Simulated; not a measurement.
Consider the redistribution: `[CH3][GeH2][CH]=O` + `[SeH][SiH]1BS1` → `O=[CH][GeH2][SeH]` + `C[SiH]1BS1`.

Gas-phase electronic energies from the program, PBE0-D4/def2-TZVP geometries. CCSD(T)/CBS adds triple-zeta CCSD(T) − MP2 to the extrapolated MP2 energy (def2 sets, frozen cores). Functionals use def2-TZVPP. For Ge, Se outer-core shells are correlated without core-valence functions, which leaves a few kJ/mol of doubt a bond. Scalar relativity is left out up to krypton. One conformer a species, not always the lowest.

```
             level  ΔE (kcal/mol)  difference from CCSD(T)/CBS
            PBE-D4           -1.8                         -0.9
           ωB97M-V           -1.9                         -1.0
            B2PLYP           -1.9                         -1.0
               PBE           -2.0                         -1.1
     HF/def2-TZVPP           -3.3                         -2.4
SCS-MP2/def2-TZVPP           -1.0                         -0.1
   CCSD/def2-TZVPP           -1.2                         -0.3
CCSD(T)/def2-TZVPP           -0.9                          0.0
    MP2/def2-QZVPP           -0.6                          0.3
SCS-MP2/def2-QZVPP           -1.0                         -0.1
       CCSD(T)/CBS           -0.9                            0
```

Largest T1 diagnostic among the species: 0.015.

In def2-TZVPP, CCSD(T) changes the Hartree–Fock value by +2.3 kcal/mol (the triples alone add +0.3 kcal/mol) and MP2 changes it by +2.7 kcal/mol.

CCSD(T)/CBS has its own doubt, a few kJ/mol and more with outer-core shells, so smaller differences from it don't rank the levels.

Wall times of runs on species here (7 to 10 atoms): PBE-D4/def2-TZVPP single point (4 runs), 2 to 3.2 s each on 2 to 4 threads; wB97M-V/def2-TZVPP single point (4 runs), 11 to 16 s each on 2 to 4 threads; PBE0-D4/def2-TZVP relaxation (4 runs), 29 s to 3.4 min each on 2 to 4 threads; PBE0-D4/def2-TZVP vibrational analysis (2 runs), 2.2 to 2.3 min each on 2 threads. They ran on Arm Neoverse V1 or Arm Neoverse V2. The hosts were shared, so the times are rough. The program was a development build.
